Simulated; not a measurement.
Polarisability of the sulfur ion S6+, [Ne], at imaginary frequency. Calculated with a radial shooting solver on a logarithmic mesh with Libxc functionals: non-relativistic Kohn-Sham, LB94 model potential, spin-polarised, spherical densities, point nucleus. Response by self-consistent Sternheimer equations with the Hartree and adiabatic LDA kernel.

w (hartree)  alpha1(iw) (bohr^3)  alpha2(iw) (bohr^5)
0.00266                  0.07513              0.03205
0.0143                   0.07513              0.03205
0.0360                   0.07513              0.03205
0.0697                   0.07512              0.03205
0.118                    0.07512              0.03204
0.186                    0.07509              0.03204
0.280                    0.07505              0.03202
0.413                    0.07495              0.03198
0.605                    0.07475              0.03191
0.892                    0.07432              0.03174
1.35                     0.07330              0.03136
2.12                     0.07076              0.03041
3.59                     0.06395              0.02783
6.94                     0.04641              0.02091
17.5                     0.01707             0.008073

Static values: alpha1 = 0.07513 bohr^3 (0.01113 angstrom^3; uncoupled 0.08301), alpha2 = 0.03205 bohr^5, alpha3 = 0.02168 bohr^7. C6 = 0.03845, C8 = 0.08510, triple-dipole C9 = 0.002114 atomic units. One-pole (London) frequency 4 C6 / (3 alpha1^2) = 9.084 hartree, against 10.135 for minus the highest occupied eigenvalue.

The run behind this took 0.24 s (wall time) on one thread (processor not recorded).
